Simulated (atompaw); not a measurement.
**Before and after: PAW (atompaw) potential for U**

```
Element                 : uranium
Generator               : atompaw 4.2.0.5
Type                    : PAW
Functional              : PBE
Relativity              : scalar-relativistic
Frozen core             : [Xe] 4f14
Valence charge          : 24
Reference configuration : 5d10 5f3 6s2 6p6 6d0 7s0 7p0 (charge +3)
Partial waves           : 6s (bound): rc 2.15 bohr; 7s (bound, empty): rc 2.50 bohr; 6p (bound): rc 2.55 bohr; 7p (bound, empty): rc 2.55 bohr; 5d (bound): rc 1.30 bohr; 6d (bound, empty): rc 1.65 bohr; 5f (bound): rc 1.70 bohr; 5f channel at -1.45 Ry: rc 1.70 bohr
Local potential         : troulliermartins scheme with l = 4 at -0.5 Ry, radius 2.10 bohr
Core correction         : smooth core density matched at 2.05 bohr
Augmentation charge     : gaussian compensation charge, radius 2.50 bohr; PAW radius 2.55 bohr; waves and projectors: modrrkj vanderbiltortho
```

Change: all radii scaled by about 1.22 (s 2.62, p 3.10, d 1.58, f 2.06 bohr); local potential troulliermartins scheme with l = 4 at -0.5 Ry, radius 2.56 bohr; augmentation gaussian compensation charge, radius 3.04 bohr; PAW radius 3.10 bohr; waves and projectors: modrrkj vanderbiltortho; core correction smooth core density matched at 2.48 bohr.

Cutoffs: the cutoffs (Ry, on a coarse ladder) from which the occupation-weighted sum of valence levels, in a spherical-Bessel basis at the reference potential, stays within 10 and 1 mRy of its value at 400 Ry; they do not see the model core or the augmentation charge, which bear on the density cutoff.

Problem. What does the change do?

Solution. The potential gets softer (90 Ry and 160 Ry → 60 Ry and 100 Ry); both files keep a bound ghost (p). A larger radius leaves more room for a smooth pseudo-wave, so fewer plane waves are needed.

| quantity | base | changed |
| --- | --- | --- |
| cutoff, loose | 90 Ry | 60 Ry |
| cutoff, tight | 160 Ry | 100 Ry |
| loose cutoff by channel (10 mRy a level) | s 8 Ry, p 8 Ry, d 55 Ry, f 35 Ry | s 6 Ry, p 6 Ry, d 40 Ry, f 25 Ry |
| bound ghosts | p | p |
| lowest overlap eigenvalue by channel | s 0.19, p 0.46, d 0.79, f 0.01 | s 0.43, p 0.92, d 1.00, f 0.03 |

 A true bound ghost makes a file unfit for plane-wave use even where its test errors are small: the radial tests pick states by their node count and pass the ghost by. The cutoffs see the waves, projectors and local potential, not the compensation charge or the core.

Two timed runs behind this took 11 s of wall time each, on one thread (processor not recorded).
